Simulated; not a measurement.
Relaxation of H4S2Si2 (intended: SMILES [SiH2]1[SiH2]SS1; unrefined distance-geometry conformer 2; pre-relaxed with PBE0/def2-TZVP). Method: frozen-core MP2/def2-TZVP, restricted as run.

Input:
```yaml
crystal:
  periodic: [false, false, false]
  atoms:
    - { symbol: Si, position_ang: [-1.175065, -0.200381, -0.090264] }
    - { symbol: Si, position_ang: [1.068403, -0.218148, 0.490078] }
    - { symbol: S, position_ang: [1.312362, 0.921681, -1.333456] }
    - { symbol: S, position_ang: [-0.662551, 1.641313, -1.104465] }
    - { symbol: H, position_ang: [-1.559388, -1.282232, -1.036158] }
    - { symbol: H, position_ang: [-2.269395, 0.009234, 0.894176] }
    - { symbol: H, position_ang: [1.901011, -1.449892, 0.473991] }
    - { symbol: H, position_ang: [1.384624, 0.578325, 1.705998] }
basis:
  gaussian: { orbitals: def2-TZVP }
correlation:
  method: mp2
scf:
  omitted_lower_state_checks: [cluster_reference, increment]
magnetization:
  spin_polarized: false
relax:
  f_tol: 0.004
  max_steps: 150
  escape_saddle: false
```

Output:

```
[...]
20 core orbitals not correlated
reference -37424.75172534 eV, -1375.3342584984 hartree; 12, 12 occupied and 140, 140 virtual orbitals, 1198 factors
densities: 0.64 GiB planned
second order -15.34870344 eV of doubles, -0.00000000 eV of singles
the calculation of the forces begins
mean field evaluation 16: about -37424.7517 eV, gradient 4.1e-6 eV
relax step   1: F+E_penalty+E_count = -37440.10042877 eV  Δ(F+E_penalty+E_count) = +0.000e0 eV  max|allowed force component| = 2.184e-1 eV/Å  Δτ_max = 0.0000 Å  (60 SCF iters, accepted)
these checks for a lower state are left out or cut short: starts, cluster_reference, orbital_swaps, neighbouring_geometries, increment
integrals: 0.23 GiB planned
1198 factors; integrals over basis functions are off by at most 2.0e-4 eV
mean field: 0.72 GiB planned
mean field -37424.75547515 eV, -1375.3343963013 hartree, gradient 1.6e-6 eV, S^2 0.000000; 0 other end points of the search recorded, 0 dependent functions left out
20 core orbitals not correlated
reference -37424.75547515 eV, -1375.3343963013 hartree; 12, 12 occupied and 140, 140 virtual orbitals, 1198 factors
densities: 0.64 GiB planned
second order -15.34898466 eV of doubles, -0.00000000 eV of singles
the calculation of the forces begins
relax step   2: F+E_penalty+E_count = -37440.10445981 eV  Δ(F+E_penalty+E_count) = -4.031e-3 eV  max|allowed force component| = 5.605e-2 eV/Å  Δτ_max = 0.0103 Å  (62 SCF iters, accepted)
these checks for a lower state are left out or cut short: starts, cluster_reference, orbital_swaps, neighbouring_geometries, increment
integrals: 0.23 GiB planned
1198 factors; integrals over basis functions are off by at most 2.0e-4 eV
mean field: 0.72 GiB planned
mean field evaluation 32: about -37424.7357 eV, gradient 2.1e0 eV
mean field -37424.75216723 eV, -1375.3342747376 hartree, gradient 1.6e-6 eV, S^2 0.000000; 0 other end points of the search recorded, 0 dependent functions left out
20 core orbitals not correlated
reference -37424.75216723 eV, -1375.3342747376 hartree; 12, 12 occupied and 140, 140 virtual orbitals, 1198 factors
densities: 0.64 GiB planned
second order -15.35378803 eV of doubles, -0.00000000 eV of singles
the calculation of the forces begins
relax step   3: F+E_penalty+E_count = -37440.10595526 eV  Δ(F+E_penalty+E_count) = -1.495e-3 eV  max|allowed force component| = 3.079e-2 eV/Å  Δτ_max = 0.0199 Å  (62 SCF iters, accepted)
these checks for a lower state are left out or cut short: starts, cluster_reference, orbital_swaps, neighbouring_geometries, increment
integrals: 0.23 GiB planned
1198 factors; integrals over basis functions are off by at most 2.0e-4 eV
mean field: 0.72 GiB planned
mean field -37424.74106090 eV, -1375.3338665874 hartree, gradient 1.6e-6 eV, S^2 0.000000; 0 other end points of the search recorded, 0 dependent functions left out
20 core orbitals not correlated
reference -37424.74106090 eV, -1375.3338665874 hartree; 12, 12 occupied and 140, 140 virtual orbitals, 1198 factors
densities: 0.64 GiB planned
second order -15.36629338 eV of doubles, -0.00000000 eV of singles
the calculation of the forces begins
relax step   4: F+E_penalty+E_count = -37440.10735427 eV  Δ(F+E_penalty+E_count) = -1.399e-3 eV  max|allowed force component| = 1.521e-2 eV/Å  Δτ_max = 0.0393 Å  (61 SCF iters, accepted)
these checks for a lower state are left out or cut short: starts, cluster_reference, orbital_swaps, neighbouring_geometries, increment
integrals: 0.23 GiB planned
1198 factors; integrals over basis functions are off by at most 2.0e-4 eV
mean field: 0.72 GiB planned
mean field evaluation 64: about -37424.7337 eV, gradient 2.3e-5 eV
mean field -37424.73366635 eV, -1375.3335948428 hartree, gradient 1.7e-6 eV, S^2 0.000000; 0 other end points of the search recorded, 0 dependent functions left out
20 core orbitals not correlated
reference -37424.73366635 eV, -1375.3335948428 hartree; 12, 12 occupied and 140, 140 virtual orbitals, 1198 factors
densities: 0.64 GiB planned
second order -15.37248401 eV of doubles, -0.00000000 eV of singles
the calculation of the forces begins
relax step   5: F+E_penalty+E_count = -37440.10615037 eV  Δ(F+E_penalty+E_count) = +1.204e-3 eV  max|allowed force component| = 8.247e-2 eV/Å  Δτ_max = 0.0302 Å  (61 SCF iters, rejected (line search))
these checks for a lower state are left out or cut short: starts, cluster_reference, orbital_swaps, neighbouring_geometries, increment
integrals: 0.23 GiB planned
1198 factors; integrals over basis functions are off by at most 2.0e-4 eV
mean field: 0.72 GiB planned
mean field -37424.73954426 eV, -1375.3338108519 hartree, gradient 1.7e-6 eV, S^2 0.000000; 0 other end points of the search recorded, 0 dependent functions left out
20 core orbitals not correlated
reference -37424.73954426 eV, -1375.3338108519 hartree; 12, 12 occupied and 140, 140 virtual orbitals, 1198 factors
densities: 0.64 GiB planned
second order -15.36796058 eV of doubles, -0.00000000 eV of singles
the calculation of the forces begins
relax step   6: F+E_penalty+E_count = -37440.10750484 eV  Δ(F+E_penalty+E_count) = -1.506e-4 eV  max|allowed force component| = 3.206e-2 eV/Å  Δτ_max = 0.0097 Å  (62 SCF iters, accepted)
these checks for a lower state are left out or cut short: starts, cluster_reference, orbital_swaps, neighbouring_geometries, increment
integrals: 0.23 GiB planned
1198 factors; integrals over basis functions are off by at most 2.0e-4 eV
mean field: 0.72 GiB planned
mean field -37424.73892227 eV, -1375.3337879941 hartree, gradient 1.7e-6 eV, S^2 0.000000; 0 other end points of the search recorded, 0 dependent functions left out
20 core orbitals not correlated
reference -37424.73892227 eV, -1375.3337879941 hartree; 12, 12 occupied and 140, 140 virtual orbitals, 1198 factors
densities: 0.64 GiB planned
second order -15.36863956 eV of doubles, -0.00000000 eV of singles
the calculation of the forces begins
relax step   7: F+E_penalty+E_count = -37440.10756182 eV  Δ(F+E_penalty+E_count) = -5.698e-5 eV  max|allowed force component| = 1.855e-3 eV/Å  Δτ_max = 0.0014 Å  (62 SCF iters, accepted)
these checks for a lower state are left out or cut short: cluster_reference, increment
integrals: 0.23 GiB planned
1198 factors; integrals over basis functions are off by at most 2.0e-4 eV
mean field: 0.72 GiB planned
mean field evaluation 96: about -37424.1364 eV, gradient 1.5e-2 eV
mean field -37424.73892227 eV, -1375.3337879941 hartree, gradient 1.7e-6 eV, S^2 0.000000; 1 other end points of the search recorded, 0 dependent functions left out
20 core orbitals not correlated
reference -37424.73892227 eV, -1375.3337879941 hartree; 12, 12 occupied and 140, 140 virtual orbitals, 1198 factors
densities: 0.64 GiB planned
second order -15.36863956 eV of doubles, -0.00000000 eV of singles
the calculation of the forces begins
Total energy: -37440.10756182 eV, -1375.8985750806 hartree
Atom 0 at    -1.178798    -0.204245    -0.081314 Å, force    -0.001136    -0.001071     0.000717 eV/Å
Atom 1 at     1.068791    -0.228676     0.493009 Å, force     0.001515    -0.001498     0.001141 eV/Å
Atom 2 at     1.288058     0.859661    -1.370991 Å, force     0.000996    -0.000009     0.000950 eV/Å
Atom 3 at    -0.645460     1.670063    -1.035014 Å, force    -0.001855     0.000460    -0.000938 eV/Å
Atom 4 at    -1.539501    -1.243925    -1.069794 Å, force     0.000564     0.001408    -0.000215 eV/Å
Atom 5 at    -2.282506    -0.023744     0.887161 Å, force     0.000943     0.000119    -0.000149 eV/Å
Atom 6 at     1.909218    -1.446075     0.510691 Å, force    -0.000759     0.000230    -0.000011 eV/Å
Atom 7 at     1.380199     0.616841     1.666152 Å, force    -0.000269     0.000362    -0.001495 eV/Å
Dipole moment:    -0.085684    -0.337080     0.320598 e Å
Checks for a lower state left out: cluster_reference, increment
```

Vibrations at the relaxed geometry, end of the output:

```
Total energy: -37440.10756100 eV, -1375.8985750504 hartree
Atom 0 at    -1.178798    -0.204245    -0.081314 Å, force    -0.001136    -0.001072     0.000717 eV/Å
Atom 1 at     1.068791    -0.228676     0.493009 Å, force     0.001515    -0.001498     0.001144 eV/Å
Atom 2 at     1.288058     0.859661    -1.370991 Å, force     0.000996    -0.000009     0.000949 eV/Å
Atom 3 at    -0.645460     1.670063    -1.035014 Å, force    -0.001854     0.000460    -0.000938 eV/Å
Atom 4 at    -1.539501    -1.243925    -1.069794 Å, force     0.000564     0.001408    -0.000215 eV/Å
Atom 5 at    -2.282506    -0.023744     0.887161 Å, force     0.000943     0.000119    -0.000149 eV/Å
Atom 6 at     1.909218    -1.446075     0.510691 Å, force    -0.000760     0.000230    -0.000011 eV/Å
Atom 7 at     1.380199     0.616841     1.666152 Å, force    -0.000269     0.000362    -0.001496 eV/Å
Dipole moment:    -0.085684    -0.337080     0.320598 e Å
Vibrations: 102.95 204.12 440.62 448.64 468.86 489.24 516.26 555.27 629.10 647.54 711.10 811.75 954.01 968.39 2273.32 2278.96 2288.48 2293.87 cm⁻¹, zero-point energy 1.058979 eV
Checks for a lower state left out: cluster_reference, increment
```

Outcome: the intended bonds are there; minimum. Bonds are judged by distance (1.2 times the sum of covalent radii, 1.32 for bridging hydrogen, 1.5 where pieces are held stiffly; atoms across a flat four-ring of two O, N, S or halogen bridges, and doubly bridged s-block atoms, are not joined).
